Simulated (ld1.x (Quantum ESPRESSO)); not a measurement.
# Ir (Z = 77): TM pseudisation with LDA (PZ), scalar-relativistic reference atom.

| Property | Result |
| --- | --- |
| Element | Ir |
| Generator | ld1.x (Quantum ESPRESSO) 7.5 |
| Type | norm-conserving Troullier–Martins (Kleinman–Bylander form) |
| Functional | LDA (PZ) |
| Relativity | scalar-relativistic |
| Frozen core | [Kr] 4d10 |
| Valence charge | 31 |
| Reference configuration | 4f14 5s2 5p6 5d7 6s2 6p0 |
| Partial waves | 5s (bound): rc 1.70 bohr; 5p (bound): rc 1.95 bohr; 5d (bound): rc 2.15 bohr; 4f (bound): rc 0.55 bohr |
| Local potential | all-electron potential smoothed inside 0.75 bohr (lloc = -1) |
| Core correction | Bessel-smoothed model core inside 0.30 bohr |

Occupied shells without a wave of their own: 6s. They enter only through the test configuration that unscreens the potential, and ld1.x also counts them in the model core charge.

All-electron outer shells of the reference configuration (LDA (PZ), scalar-relativistic, ld1.x):

| shell | level (eV) | outermost node (bohr) | outermost maximum (bohr) |
| --- | --- | --- | --- |
| 4p | -496.15 | 0.23 | 0.42 |
| 4d | -290.88 | 0.21 | 0.42 |
| 5s | -98.30 | 0.50 | 0.89 |
| 4f | -62.55 | – | 0.39 |
| 5p | -54.92 | 0.54 | 1.01 |
| 5d | -7.36 | 0.59 | 1.31 |
| 6s | -6.59 | 1.17 | 2.38 |
| 6p | -1.35 | 1.39 | 3.43 |

Problem. Is a potential produced?

Solution. No. ld1.x (Quantum ESPRESSO) 7.5 stopped with "run_pseudo: Errors in PS-KS equation": the pseudo-atom solver did not find the valence states with the expected number of nodes, which is the usual sign of a ghost state. Before that it printed "Warning: n=2, l=0 expected 1 nodes, found 2".

Run time: the calculation behind this lasted 1 s of wall time on one thread (processor not recorded).
